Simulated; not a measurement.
Start from `ClC1O[SiH2]O1` and change one atom or group to get `[SiH3]C1O[SiH2]O1`.

PBE0-D4/def2-TZVP geometries, multiplicity 1.

```csv
property,`ClC1O[SiH2]O1`
HOMO energy (B3LYP/def2-TZVPP) / eV,-8.54
LUMO energy (PBE/def2-TZVPP) / eV,-1.89
LUMO energy (B3LYP/def2-TZVPP) / eV,-1.20
size of the dipole moment (ωB97M-V/def2-TZVPP) / D,2.37
HOMO energy (PBE0/def2-TZVPP) / eV,-8.79
HOMO–LUMO gap (PBE0/def2-TZVPP) / eV,7.82
```

Question: Give the same properties after the change, and the shifts. (Estimate.)

Answer: the program gave:
```csv
property,`[SiH3]C1O[SiH2]O1`,shift
HOMO energy (B3LYP/def2-TZVPP) / eV,-7.30,1.24
LUMO energy (PBE/def2-TZVPP) / eV,-1.63,0.26
LUMO energy (B3LYP/def2-TZVPP) / eV,-0.91,0.29
size of the dipole moment (ωB97M-V/def2-TZVPP) / D,0.41,-1.96
HOMO energy (PBE0/def2-TZVPP) / eV,-7.49,1.30
HOMO–LUMO gap (PBE0/def2-TZVPP) / eV,6.81,-1.01
```

With PBE0 the HOMO rises by 1.30 eV and the LUMO rises by 0.29 eV, so the gap narrows by about 1.01 eV. PBE moves the HOMO by 1.22 eV and ωB97M-V by 1.27 eV. Dipoles are sizes alone; their direction can turn.

B3LYP here is the variant with VWN-RPA as its local correlation; programs differ in this.

Positive LUMOs are unbound, so they and the gaps depend on the basis.

Wall-clock times of runs on species here (8 to 11 atoms): PBE0-D4/def2-TZVPP single point (2 runs), 2.5 to 5.5 s each on 2 to 4 threads; PBE0-D4/def2-TZVP vibrational analysis, 2 min on 2 threads. They ran on Arm Neoverse V1 or Arm Neoverse V2. The hosts were shared, so the times are rough. The program was a development build.
